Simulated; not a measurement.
`C[O][Zr]([NH2])([OH])[F]` + ethylmethylamine → `CC[N](C)[Zr]([OH])([F])[O]C` + NH₃  (ligand exchange at a Zr–N bond)

Program: an electronic-structure code. Geometries: PBE0-D4/def2-TZVP. ΔE: electronic, gas phase. CBS: MP2 limit from def2 TZ/QZ plus the TZ coupled-cluster correction, frozen cores. This one scheme is used for every species. DFT in def2-TZVPP. B3LYP here is the variant with VWN-RPA as its local correlation; programs differ in this. def2 core potentials past Kr. For Zr outer-core shells are correlated without core-valence functions, which leaves a few kJ/mol of doubt a bond. One conformer a species, not always the lowest.

`C[O][Zr]([NH2])([OH])[F]`:

Cartesian coordinates in Å:
```
C -0.054 -1.948 1.331
O -0.006 -0.922 0.396
Zr 0.150 0.469 -0.907
N -1.175 1.938 -0.418
O 1.887 1.292 -1.025
F -0.325 -0.306 -2.609
H -0.718 -1.679 2.160
H 0.942 -2.147 1.740
H -0.429 -2.868 0.872
H -2.097 1.808 -0.027
H -1.002 2.929 -0.517
H 2.828 1.433 -0.997
```

`CCNC`:

```xyz
13

C    -0.489   -1.744    0.431
C     0.360   -0.525    0.139
N    -0.451    0.578   -0.329
C     0.309    1.784   -0.562
H    -1.048   -2.044   -0.458
H     0.130   -2.583    0.753
H    -1.210   -1.539    1.228
H     1.087   -0.761   -0.646
H     0.952   -0.260    1.035
H    -1.189    0.760    0.341
H    -0.359    2.595   -0.856
H     0.898    2.119    0.309
H     1.010    1.620   -1.385
```

`CC[N](C)[Zr]([OH])([F])[O]C`:

```xyz
21

C    -0.699    1.971    0.327
C    -0.557    1.001    1.484
N     0.307   -0.114    1.172
C     0.429   -1.033    2.280
Zr    1.235   -0.389   -0.624
O     2.287   -2.000   -0.435
F     2.344    1.146   -1.020
O    -0.051   -0.543   -2.042
C    -1.137   -0.561   -2.905
H    -1.144    1.485   -0.548
H     0.268    2.394    0.037
H    -1.349    2.804    0.600
H    -1.554    0.632    1.776
H    -0.165    1.540    2.362
H    -0.546   -1.455    2.565
H     0.841   -0.536    3.170
H     1.092   -1.863    2.027
H     2.719   -2.775   -0.782
H    -1.370   -1.587   -3.211
H    -2.028   -0.138   -2.426
H    -0.922    0.024   -3.806
```

NH₃:

Cartesian coordinates in Å:
```
N 0.090 -0.255 -0.079
H -0.739 0.027 -0.589
H -0.143 -0.229 0.906
H 0.792 0.457 -0.237
```

(1) Is it downhill or uphill in electronic energy at CCSD(T)/CBS, and by how much? (An estimate is asked.)

(2) What do these levels give: PBE0-D4, ωB97X-V, PBE, r2SCAN, B3LYP, HF/def2-TZVPP, MP2/def2-TZVPP, SCS-MP2/def2-TZVPP, CCSD/def2-TZVPP, MP2/def2-QZVPP, SCS-MP2/def2-QZVPP, CCSD/CBS(def2)? (Estimate.)

Largest T1 diagnostic among the species: 0.016.

## Answers

(1) The program gave: Downhill: ΔE = -0.13 eV.

(2) The calculation gave: PBE0-D4 -0.08, ωB97X-V -0.05, PBE 0.00, r2SCAN -0.05, B3LYP 0.09, HF/def2-TZVPP 0.21, MP2/def2-TZVPP -0.20, SCS-MP2/def2-TZVPP -0.12, CCSD/def2-TZVPP -0.09, MP2/def2-QZVPP -0.17, SCS-MP2/def2-QZVPP -0.10, CCSD/CBS(def2) -0.06 eV.

The D4 term adds −0.17 eV with B3LYP and −0.10 eV with PBE0; it sums over pairs of atoms, weighted by their polarisabilities, and B3LYP, whose exchange is more repulsive, gets the larger term. In def2-TZVPP, CCSD(T) changes the Hartree–Fock value by −0.37 eV (the triples alone add −0.07 eV) and MP2 changes it by −0.40 eV.

Wall-clock times of runs on species here (4 to 21 atoms): PBE0-D4/def2-TZVPP single point (4 runs), 0.46 to 6 s each on 2 to 4 threads, plus one NVIDIA H100 GPU for 2 of the runs; wB97X-V/def2-TZVPP single point (4 runs), 1.9 to 8 s each on 2 to 4 threads, plus one NVIDIA H100 GPU for 2 of the runs; CCSD(T)/def2-QZVPP single point, 10 s on 2 threads; CCSD(T)/def2-TZVPP single point (4 runs), 1.6 s to 2 min each on 2 to 4 threads, plus one NVIDIA H100 GPU for 2 of the runs; PBE0-D4/def2-TZVP relaxation (4 runs), 2.4 s to 2.6 min each on 2 to 4 threads, plus one NVIDIA H100 GPU for 2 of the runs; PBE0-D4/def2-TZVP vibrational analysis (2 runs), 7.5 s to 2 min each on 2 to 4 threads. The processor was AMD EPYC 7R13 (where recorded). Some hosts and some GPUs were shared, so the times are rough. The program was a development build.
